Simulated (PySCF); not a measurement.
Highest occupied level (eV) of eight silicon and germanium compounds: PBE beside r2SCAN, computed with PySCF for isolated molecules in the bases named; differences from unrounded values. The eight are the first of their class met in an unordered collection, after screening for sound electronic states; none was chosen by its value. Each molecule has one DFT geometry for both levels.

| molecule | basis | r2SCAN |
|---|---|---|
| C4H10Si2, SMILES C=C[SiH2]/C=C/[SiH3] | def2-TZVP | -6.92 |
| C3H6OSi, SMILES C1=CO[C@@H]1[SiH3] | def2-TZVP | -5.74 |
| CH6O3Si2, SMILES C(=O)([SiH2]O)[SiH2]O | def2-TZVP | -6.00 |
| C2H5FO2Si, SMILES C(=O)O[Si@@H](F)C | def2-TZVP | -7.28 |
| AsF₃GeH₂, SMILES [F][Ge]([F])([F])[AsH2] | def2-TZVP | -8.16 |
| CH5ClFNSi, SMILES C([Si@H](F)Cl)N | def2-TZVP | -5.90 |
| Si(H)(Cl)(Et)(NH2) (C2H8ClNSi), SMILES [SiH](Cl)(CC)N | def2-TZVP | -6.70 |
| CH12N2Si3, SMILES N[SiH](N)C[SiH2][SiH3] | def2-TZVP | -6.10 |

Estimate the PBE values and say how PBE differs from r2SCAN over the set. (The exact figures need the calculation; the answer reports its results.)


```json
[
 {"molecule": "C4H10Si2, SMILES C=C[SiH2]/C=C/[SiH3]", "PBE": "-6.71", "difference": "0.22"},
 {"molecule": "C3H6OSi, SMILES C1=CO[C@@H]1[SiH3]", "PBE": "-5.54", "difference": "0.20"},
 {"molecule": "CH6O3Si2, SMILES C(=O)([SiH2]O)[SiH2]O", "PBE": "-5.79", "difference": "0.21"},
 {"molecule": "C2H5FO2Si, SMILES C(=O)O[Si@@H](F)C", "PBE": "-6.92", "difference": "0.36"},
 {"molecule": "AsF₃GeH₂, SMILES [F][Ge]([F])([F])[AsH2]", "PBE": "-7.84", "difference": "0.32"},
 {"molecule": "CH5ClFNSi, SMILES C([Si@H](F)Cl)N", "PBE": "-5.64", "difference": "0.27"},
 {"molecule": "Si(H)(Cl)(Et)(NH2) (C2H8ClNSi), SMILES [SiH](Cl)(CC)N", "PBE": "-6.38", "difference": "0.32"},
 {"molecule": "CH12N2Si3, SMILES N[SiH](N)C[SiH2][SiH3]", "PBE": "-5.81", "difference": "0.29"}
]
```
PBE lies below r2SCAN in 0 and above it in 8 of the eight; the mean signed difference is 0.27 and the largest 0.36 eV.
